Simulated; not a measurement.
`C[Si]1(Br)C=N1` + H₂ → `C[SiH]1C=N1` + HBr at 500 K and 1 bar (hydrogenolysis of the Si–Br bond).

Computed with an electronic-structure code on PBE0-D4/def2-TZVP structures; ΔE is electronic, products minus reactants. CCSD(T)/CBS adds triple-zeta CCSD(T) − MP2 to the extrapolated MP2 energy (def2 sets, frozen cores). This one scheme is used for every species. For Br outer-core shells are correlated without core-valence functions, which leaves a few kJ/mol of doubt a bond. Scalar relativity is left out up to krypton.

| species | CCSD(T)/CBS energy (Eh) | H − E (kJ/mol) | S (J/(mol·K)) |
| --- | --- | --- | --- |
| `C[Si]1(Br)C=N1` | -2995.61801 | 195.1 | 403.8 |
| H₂ | -1.17544 | 41.0 | 145.5 |
| `C[SiH]1C=N1` | -422.84347 | 206.2 | 354.3 |
| HBr | -2573.91920 | 30.5 | 213.7 |

H − E and S are ideal-gas, rigid-rotor, harmonic terms from PBE0-D4/def2-TZVP, for one conformer and one mirror image of each species. For small species the MP2-based limit differs from directly extrapolated CCSD(T) by up to some mEh (0.8 for H₂); such offsets cancel only in part. 1 Eh = 2625.50 kJ/mol, R = 8.31446 J/(mol·K).

**Question.** By hand: ΔE, ΔH, ΔS and ΔG.

**Answer.** ΔE = (-422.84347) + (-2573.91920) − (-2995.61801) − (-1.17544) = 0.03078 Eh = 80.8 kJ/mol. Δ(H − E) = 206.2 + 30.5 − 195.1 − 41.0 = 0.6, so ΔH = 81.4 kJ/mol. ΔS = 354.3 + 213.7 − 403.8 − 145.5 = 18.7 J/(mol·K). ΔG = 81.4 − 500 × (18.7)/1000 = 72.1 kJ/mol.

**Question.** By hand: the equilibrium constant, and the temperature at which ΔG would vanish if ΔH and ΔS stayed fixed.

**Answer.** log₁₀ K = −ΔG/(RT ln 10) = -7.5. ΔG = 0 at ΔH/ΔS = 4353 K, far beyond where these terms or the molecules hold.

ΔH outweighs TΔS. A doubt of 5 kJ/mol in ΔE shifts log₁₀ K by 0.5 here. Other conformers and mirror images would add mixing entropy, several J/(mol·K) or more a flexible species. These are equilibria of isolated gas molecules and say nothing of rates. Largest T1 diagnostic: 0.014 (customary marks: 0.02 for closed shells, 0.045 for open ones).

Wall-clock times of runs on species here (2 to 9 atoms): PBE0-D4/def2-TZVP relaxation (4 runs), 0.15 to 48 s each; PBE0-D4/def2-TZVP vibrational analysis (4 runs), 0.15 s to 2.6 min each. They ran on 2 to 4 threads of various AMD EPYC, Arm Neoverse and Intel Xeon processors (where recorded). Some hosts were shared, and the program was a development build.
